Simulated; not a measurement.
All-electron atom: As4+ in [Ar] 3d10 4p1 (not the ground configuration). Method: scalar-relativistic Kohn-Sham, PBE, spin-polarised, spherical densities, point nucleus; open shells are filled with parallel spins first; computed with a radial shooting solver on a logarithmic mesh with Libxc functionals.

Normalised radial functions P(r) = r R(r), r in bohr:

r         3d down  4p down
0.006479   0.0001   0.0058
0.008437   0.0003   0.0094
0.01099    0.0007   0.0150
0.01431    0.0014   0.0237
0.01863    0.0029   0.0371
0.02426    0.0059   0.0567
0.03158    0.0120   0.0843
0.04113    0.0239   0.1209
0.05312    0.0455   0.1635
0.06917    0.0855   0.2090
0.09007    0.1543   0.2427
0.1173     0.2648   0.2433
0.1527     0.4272   0.1854
0.1989     0.6400   0.0538
0.259      0.8786  -0.1357
0.3372     1.0905  -0.3216
0.4391     1.2072  -0.4081
0.5717     1.1766  -0.3139
0.7444     1.0013  -0.0318
0.9694     0.7356   0.3523
1.252      0.4633   0.6811
1.63       0.2337   0.8308
2.123      0.0892   0.7218
2.765      0.0232   0.4419
3.6        0.0037   0.1827
4.687      0.0003   0.0471
6.104      0.0000   0.0067

3d down: eigenvalue -91.891 eV, 0 radial nodes, <r> = 0.664 bohr, 90 % of the charge inside 1.10 bohr. 4p down (empty): eigenvalue -44.228 eV, 2 radial nodes at r = 0.216, 0.762 bohr, <r> = 1.87 bohr, 90 % of the charge inside 2.73 bohr.

Timing: the calculation behind this took 0.24 s on one thread (processor not recorded).
